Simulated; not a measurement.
Input:
A basis named .json is the Basis Set Exchange file of that set.

Input:
```yaml
crystal:
  periodic: [false, false, false]
  atoms:
    - {symbol: C, position_ang: [1.70161440, -0.25838259, 0.02280429]}
    - {symbol: C, position_ang: [0.66537847, 0.51635584, 0.01308827]}
    - {symbol: Cl, position_ang: [-0.99344440, -0.10901309, -0.01506937]}
    - {symbol: H, position_ang: [1.99597846, -1.29178882, 0.02006940]}
    - {symbol: H, position_ang: [0.69061921, 1.59717185, 0.02075454]}
basis:
  gaussian:
    orbitals: cc-pV_Q+d_Z.json
hamiltonian:
  xc: hf
magnetization: {spin_polarized: true, initial_magnetization: 1}
```

Problem. Which total energy does the run end on?

Solution. -536.36458 Eh (HF/cc-pV(Q+d)Z). The basis has 234 functions.

It need not be the lowest isomer of its formula.

The determinant is spin-contaminated: <S^2> is 0.95 against 0.75 for a pure state.
